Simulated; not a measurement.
Reaction (ligand exchange at a Ti–Br bond): `[OH][Ti]([F])([F])[Br]` + `O=C/C=C\O` → `[OH][Ti-]1([F])([F])[O]C=CC=[O+]1` + HBr

Isolated molecules relaxed with PBE0-D4/def2-TZVP; ΔE leaves out vibrations. CCSD(T)/CBS is the MP2 limit (def2-TZVPP, def2-QZVPP) plus CCSD(T) − MP2 in def2-TZVPP, frozen cores. For Br, Ti outer-core shells are correlated without core-valence functions, which leaves a few kJ/mol of doubt a bond. Scalar relativity is left out up to krypton. One conformer a species, not always the lowest.

| level | ΔE (kJ/mol) |
| --- | --- |
| HF/CBS(def2) | -33.7 |
| MP2/CBS(def2) | -4.4 |

(1) What does CCSD(T)/CBS give? (An estimate is asked.)

(2) What do rigid-rotor, harmonic-oscillator terms from PBE0-D4/def2-TZVP frequencies (298.15 K, 1 bar) make of the CCSD(T)/CBS value? (Estimate.)

Largest T1 diagnostic among the species: 0.023, so the coupled-cluster value is less sure than usual.

## Answers

(1) The program gave: -21.1 kJ/mol. The listed levels differ from it by -12.6, 16.7 kJ/mol.

(2) The program gave: ΔZPE = -10.5 kJ/mol, ΔH = -29.4 kJ/mol, ΔS = -36 J/(mol·K), ΔG = -18.8 kJ/mol.

Leaving LDA and LC-ωPBE aside and taking each functional with its dispersion term where it has one, the values, not all of them listed here, spread over 27.1 kJ/mol, from BHLYP-D4 to PBE-D4. LDA lies −12.0 kJ/mol from PBE without D4. In def2-TZVPP, CCSD(T) changes the Hartree–Fock value by +13.7 kJ/mol (the triples alone add +4.6 kJ/mol) and MP2 changes it by +30.4 kJ/mol.

CCSD(T)/CBS has its own doubt, a few kJ/mol and more with outer-core shells, so smaller differences from it don't rank the levels.

Wall-clock times of runs on species here (2 to 13 atoms): PBE-D4/def2-TZVPP single point (4 runs), 0.55 to 5.5 s each on 2 to 4 threads, plus one NVIDIA H100 GPU for one of the runs; PBE0-D4/def2-TZVP vibrational analysis (4 runs), 3.5 s to 1.7 min each on 2 to 4 threads, plus one NVIDIA H100 GPU for one of the runs. They ran on AMD EPYC 7R13 or Intel Xeon Platinum 8488C (where recorded). Some hosts and some GPUs were shared with other jobs. The program was a development build.
